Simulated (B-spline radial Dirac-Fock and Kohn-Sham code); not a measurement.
## Magnetic form factor of the 5d shell of Bh³¹⁺

System: bohrium as Bh³¹⁺, [Xe] 4f14 5d8 (predicted ground configuration).

Level of theory: relativistic Hartree-Fock (Dirac-Fock) wave functions, averaged over the configuration; a radial finite-basis atomic code. ⟨j_K⟩ is the integral of the 5d radial density with the spherical Bessel function j_K(4πsr), s = sin θ/λ.

```
s (Å⁻¹)     ⟨j0⟩    ⟨j2⟩    ⟨j4⟩
      0   1.0000  0.0000  0.0000
   0.05   0.9930  0.0028  0.0000
    0.1   0.9721  0.0111  0.0000
   0.15   0.9382  0.0244  0.0002
    0.2   0.8924  0.0422  0.0006
   0.25   0.8362  0.0634  0.0015
    0.3   0.7715  0.0872  0.0030
   0.35   0.7004  0.1124  0.0054
    0.4   0.6250  0.1378  0.0087
   0.45   0.5475  0.1623  0.0131
    0.5   0.4700  0.1849  0.0188
    0.6   0.3226  0.2209  0.0337
    0.7   0.1955  0.2407  0.0526
    0.8   0.0962  0.2426  0.0737
    0.9   0.0275  0.2278  0.0947
      1  -0.0125  0.1998  0.1132
    1.1  -0.0284  0.1636  0.1268
    1.2  -0.0266  0.1241  0.1343
    1.4   0.0042  0.0527  0.1295
    1.6   0.0387  0.0070  0.1037
```

Radial moments of the shell: ⟨r²⟩ = 0.3824, ⟨r⁴⟩ = 0.2034, ⟨r⁶⟩ = 0.1376 in powers of bohr.

Values without a named source are computed, but for edge energies of neutral atoms, which are taken from tables.
